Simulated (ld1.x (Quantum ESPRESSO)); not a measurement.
**At (Z = 85): excitation energies, all-electron against TM**

| Property | Result |
| --- | --- |
| Element | astatine (At) |
| Generator | ld1.x (Quantum ESPRESSO) 7.5 |
| Type | norm-conserving Troullier–Martins (Kleinman–Bylander form) |
| Functional | PW91 |
| Relativity | scalar-relativistic |
| Frozen core | [Xe] 4f14 5d10 |
| Valence charge | 7 |
| Reference configuration | 6s1 6p6 |
| Partial waves | 6s (bound): rc 1.85 bohr; 6p (bound): rc 2.24 bohr |
| Local potential | all-electron potential smoothed inside 1.60 bohr (lloc = -2) |
| Core correction | none |

Energies are relative to the spin-unpolarised reference configuration 6s1 6p6; without spin polarisation the order of configurations can differ from experiment. Not all tests gave a result: 1 of 7 tests not solved or not reliable. Left out of the table: 6s2 6p4.5 (pseudo-atom not self-consistent, printed error +15 meV).

**Question.** Give the all-electron excitation energy and the error of the potential for: 6s2 6p5; 6s2 6p4; 6s2 6p3; 6s1 6p5; 6s2 6p1; 6s2 6p5.3.

**Answer.**

| valence configuration | charge | ΔE all-electron (eV) | error AE − PS (meV) |
| --- | --- | --- | --- |
| 6s2 6p5 | 0 | -12.892 | +18 |
| 6s2 6p4 | +1 | -2.350 | +12 |
| 6s2 6p3 | +2 | 16.425 | +8.4 |
| 6s1 6p5 | +1 | 11.214 | -1.1 |
| 6s2 6p1 | +4 | 81.357 | +59 |
| 6s2 6p5.3 | -0.3 | -14.582 | +20 |

ld1.x printed “convergence not achieved” for 6 of the counted tests; their residual had stalled under 1e-8, short of the target of 1e-14.

Note: ghost state, extra bound levels that the all-electron valence spectrum of the same l lacks: d at -8.7 eV. A true bound ghost makes a file unfit for plane-wave use.

Time and hardware: the calculation behind this took 3.7 s of wall time on one thread (processor not recorded).
